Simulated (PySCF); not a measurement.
## Finite-field polarisability of K (potassium, neutral)

[Ar] 4s1, 2S determinant. Calculation: PySCF 2.14, in def2-QZVPPD; the non-relativistic Hamiltonian (point nucleus). Frozen: [Ne]. Energy changes in a uniform field (μhartree):

```csv
axis,F (au),HF,MP2,CCSD,CCSD(T)
x,0.00069,-98.657,-66.552,-74.076,-71.687
x,0.00138,-393.588,-266.746,-296.053,-286.604
```

(1) Derive α along x at CCSD(T) from the two fields.

(2) And the mean polarisability at each level?

Answers

(1) With ΔE = −αF²/2 − γF⁴/24, α = −(16 ΔE(F) − ΔE(2F))/(6F²) = 301.2 bohr³.

(2) HF 414.8, MP2 279.4, CCSD 311.3, CCSD(T) 301.2 bohr³. Reference: 289.7 ± 0.3 bohr³ (recommended; Schwerdtfeger and Nagle, table of static dipole polarizabilities (2023 update)).
